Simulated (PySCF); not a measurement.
A geometry optimisation on `C[O][AlH][CH2][AsH2]`.

Computed with PBE0-D3(BJ)/def2-SVP geometry optimisation, gas phase (PySCF 2.14.0). Start geometry: GFN2-xTB. A driver script takes a list of jobs; this job's settings line and coordinates (Å) are shown.

Input:
```
{"job": {"xc": "PBE0", "basis": "def2-SVP", "d3": "d3bj", "grid": 1, "maxiter": 30, "shake": 0.01, "kind": "geom"}, "charge": 0, "multiplicity": 1}
C      2.858870     0.474370    -0.279430
O      1.488020     0.295580     0.041540
Al    -0.103400     0.080100     0.458620
C     -1.479790    -0.556490    -0.777020
As    -3.227720    -0.575020     0.218960
H      3.160680    -0.249730    -1.005430
H      3.465260     0.422410     0.614250
H      2.987410     1.496750    -0.727810
H     -0.415770     0.421650     1.944970
H     -1.657040     0.066190    -1.655850
H     -1.360880    -1.577010    -1.156010
H     -2.634560    -1.135290     1.505570
H     -3.075260     0.819620     0.807320
```

Problem. Give the output.

Solution. 
```
step   0  E = -2633.54493559  max force = 0.046374
step   1  E = -2633.54967207  max force = 0.009462
step   2  E = -2633.55024179  max force = 0.004941
step   3  E = -2633.55044680  max force = 0.001631
step   4  E = -2633.55047063  max force = 0.001080
step   5  E = -2633.55048329  max force = 0.000432
optimisation converged
```

Energies in Eh; «max force» is the largest Cartesian gradient component in Eh/bohr.

Problem. Give the first gradient maximum in eV/Å.

Solution. With 1 Eh/bohr = 51.422 eV/Å, 2.385 eV/Å.

Problem. How much energy does the optimisation release, in kcal/mol?

Solution. E(step 0) − E(last step) = 0.005548 Eh, which is 3.5 kcal/mol.

Main results: final energy -2633.55048 Eh after 5 steps; dipole 1.70 D.

Problem. Where do the atoms end?

Solution. 0.159 Å rms from the input after alignment:
```
atom  x, y, z in Å
C1     2.8230    0.4745   -0.3542
O2     1.5175    0.3180    0.0438
Al3   -0.0588    0.1220    0.5811
C4    -1.4370   -0.5102   -0.6499
As5   -3.2649   -0.6142    0.1033
H6     3.1164   -0.2915   -1.0958
H7     3.5228    0.3983    0.4987
H8     2.9840    1.4623   -0.8236
H9    -0.3768    0.4648    2.0960
H10   -1.4965    0.1360   -1.5431
H11   -1.1942   -1.5150   -1.0377
H12   -2.8647   -1.2433    1.4398
H13   -3.2651    0.7813    0.7313
```

Problem. Estimate the wall time. Hardware: one thread of an Intel Xeon Platinum 8488C, no GPU, shared host with 96 logical CPUs at a one-minute load of 5.3. And the peak memory of the process?

Solution. About 35 s, with 0.55 GiB resident at the peak, the Python interpreter and its libraries included.
Labels such as C1 count atoms from 1, the log's own numbers from 0.
